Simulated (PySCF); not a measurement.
acetylene (C₂H₂), singlet, at a GFN2-xTB geometry; M062X/def2-SVPD, TDA in PySCF.

Starting point, a job that works:

Here is a job for PySCF.
```python
from pyscf import gto, scf, dft, tdscf

mol = gto.M(
    atom='''
C    -0.000000   -0.000000   -0.596862
C     0.000000    0.000000    0.596862
H     0.000000    0.000000    1.646575
H    -0.000000   -0.000000   -1.646575
''',
    basis='def2-svpd',
    charge=0,
    spin=0,
    verbose=3,
)

mf = dft.RKS(mol)
mf.xc = 'm062x'
mf.kernel()
td = mf.TDA()
td.nstates = 5
td.kernel()
td.analyze()
```

It converges to -77.23498 Eh.

Edit:
```diff
 mf.xc = 'm062x'
+mf.max_cycle = 2
 mf.kernel()
```

Problem. What does the program do after this edit?

Solution. The response ran on an unconverged SCF. The run doesn't converge: `WARN: Ground state SCF is not converged`.

Edit:
```diff
 td = mf.TDA()
-td.nstates = 5
+td.nstate = 5
 td.kernel()
```

Problem. Predict the outcome of the edited job.

Solution. td.nstate is no attribute, so the default of three states ran. The run ends without an error and gives excitation energies of 8.38, 8.38, 8.83 eV, where the correct input gives 6.32, 7.40, 7.40, 8.38, 8.38 eV. The three roots found are not the lowest three: the iterative solver missed the dark states at 6.32 and 7.40 eV and converged on higher ones, as can happen when its few starting vectors lack the symmetry of the lower states.

Edit:
```diff
 td.nstates = 5
+td.analyze()
 td.kernel()
-td.analyze()
```

Problem. What does the program do after this edit?

Solution. td.analyze() was called ahead of td.kernel(). The run stops with an error: `TypeError: unsupported operand type(s) for *: 'NoneType' and 'float'`.
